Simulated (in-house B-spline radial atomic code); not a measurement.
Orbital energies and mean radii along the 11-electron series, configuration [Ne] 3s1. The effective charge is n√(-2ε), a non-relativistic measure. Computed with a B-spline radial code for spherical atoms: Dirac-Hartree-Fock, average of the configuration, finite nuclei.

| ion | Z | energy of 3s1/2 (Eh) | mean radius of 3s1/2 (bohr) | energy of 1s1/2 (Eh) | mean radius of 1s1/2 (bohr) | effective charge of 3s1/2 |
| --- | --- | --- | --- | --- | --- | --- |
| Po73+ | 84 | -357.42 | 0.15432 | -3702.27 | 0.015524 | 80.209 |
| At74+ | 85 | -367.98 | 0.15186 | -3805.38 | 0.015273 | 81.386 |
| Rn75+ | 86 | ? | ? | ? | ? | ? |
| Fr76+ | 87 | -389.74 | 0.14712 | -4017.39 | 0.014787 | 83.757 |
| Ra77+ | 88 | ? | ? | ? | ? | ? |
| Ac78+ | 89 | -412.37 | 0.14256 | -4237.84 | 0.014318 | 86.155 |
| Th79+ | 90 | ? | ? | ? | ? | ? |
| Pa80+ | 91 | -435.91 | 0.13819 | -4466.86 | 0.013865 | 88.579 |
| U81+ | 92 | -448.01 | 0.13606 | -4584.48 | 0.013645 | 89.801 |
| Np82+ | 93 | -460.39 | 0.13398 | -4704.88 | 0.013426 | 91.033 |
| Pu83+ | 94 | -472.98 | 0.13193 | -4827.12 | 0.013213 | 92.269 |

(1) Fill in the row of Rn75+.

(2) Fill in the row of Ra77+.

(3) Fill in the row of Th79+.

(4) How does the screening of 3s1/2 change?

Answers

(1) energy of 3s1/2 (Eh): -378.75; mean radius of 3s1/2 (bohr): 0.14947; energy of 1s1/2 (Eh): -3910.3; mean radius of 1s1/2 (bohr): 0.015028; effective charge of 3s1/2: 82.568.

(2) energy of 3s1/2 (Eh): -400.94; mean radius of 3s1/2 (bohr): 0.14482; energy of 1s1/2 (Eh): -4126.51; mean radius of 1s1/2 (bohr): 0.014551; effective charge of 3s1/2: 84.953.

(3) energy of 3s1/2 (Eh): -424.02; mean radius of 3s1/2 (bohr): 0.14035; energy of 1s1/2 (Eh): -4351.11; mean radius of 1s1/2 (bohr): 0.01409; effective charge of 3s1/2: 87.363.

(4) Z less the effective charge goes from 3.79 at Z = 84 to 1.73 at Z = 94; as the effective charge is taken from the energy by the non-relativistic formula, relativistic binding enters this too.

Time and hardware: 11 timed runs behind this took 0.22 to 0.74 s of wall time each (median 0.41 s), on one thread (processor not recorded).
